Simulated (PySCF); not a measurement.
**²⁹Si chemical shifts**

Theory: GIAO PBE0/pcSseg-1 shieldings, geometry: PBE0-D3(BJ)/def2-SVP, in PySCF 2.14.0 with density-fitted response routines (single conformer, no solvent, rapidly exchanging positions averaged, relativity neglected).

Shieldings were converted by a linear fit to measured shifts: ²⁹Si: δ = 280.36 − 0.835σ (rms 9.7 ppm, 85 shifts, 23.7 ppm with the 5 outliers that the fit left out vs TMS, solution or neat liquid). A few per cent of atoms miss by over 2 rms, more outside the fitted compound classes.

Q: Give the ²⁹Si shifts of `CO[SiH2]OCC(Cl)Cl`, `C#C[C@@H]1COC[C@H](F)[SiH2]1`, `CB(C)[SiH2]N([SiH3])[SiH3]`, `FC(F)(F)[Si@H]1CCC[SiH2]1`.

A: 
```tsv
compound	environment	δ (ppm)
CO[SiH2]OCC(Cl)Cl	silicon bonded to 2 O, 2 H	-34.2
C#C[C@@H]1COC[C@H](F)[SiH2]1	silicon bonded to 2 C, 2 H, in a 6-membered ring	-44.0
[CH3:1][B:2]([CH3:3])[SiH2:4][N:5]([SiH3:6])[SiH3:7]	Si4: silicon bonded to B, N, 2 H	-45.3
[CH3:1][B:2]([CH3:3])[SiH2:4][N:5]([SiH3:6])[SiH3:7]	Si6/7: silicon bonded to N, 3 H (×2)	-50.2
[F:1][C:2]([F:3])([F:4])[Si@H:5]1[CH2:6][CH2:7][CH2:8][SiH2:9]1	Si5: silicon bonded to 2 C, Si, H, in a 5-membered ring	-35.8
[F:1][C:2]([F:3])([F:4])[Si@H:5]1[CH2:6][CH2:7][CH2:8][SiH2:9]1	Si9: silicon bonded to C, Si, 2 H, in a 5-membered ring	-68.1
```

Run times: 4 timed runs behind this (PBE0/pcSseg-1 NMR shielding; inputs of 16 to 21 atoms) took 36 s to 1.9 min of wall time each, on one thread of various Arm Neoverse and Intel Xeon processors. The hosts were shared, so the times are rough.
